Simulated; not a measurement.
Th4+, configuration [Rn]. Method: Dirac Kohn-Sham, BLYP, spin-unpolarised, spherical densities, finite nucleus; Fermi nuclear charge, rms radius 5.7848 fm; computed with a radial shooting solver on a logarithmic mesh with Libxc functionals.

Normalised radial functions P(r) = r R(r) (large component), r in bohr:

```
   r/bohr * 5p3/2 (the largest magnitude, 1.25, reaches the edge; | marks zero)
0.0007491                             *
 0.001007                             *
 0.001343                             *
 0.001806                             *
 0.002428                             *
 0.003265                             *
 0.004354                             |*
 0.005854                             |*
 0.007871                             | *
  0.01058                             |  *
  0.01411                             |    *
  0.01898                             |     *
  0.02551                             |       *
   0.0343                             |       *
  0.04575                             |     *
  0.06151                             |*
  0.08269                       *     |
   0.1112                  *          |
   0.1483                     *       |
   0.1994                             |    *
    0.268                             |               *
   0.3604                             |          *
   0.4845                    *        |
   0.6462   *                         |
   0.8688  *                          |
    1.168              *              |
     1.57                        *    |
    2.095                            *|
    2.816                             *
    3.786                             *
     5.09                             *
```

5p3/2: eigenvalue -211.03 eV, 3 radial nodes at r = 0.0642, 0.182, 0.431 bohr, <r> = 0.807 bohr, 90 % of the charge inside 1.15 bohr.

Run time: the run behind this needed 0.22 s on one thread (processor not recorded).
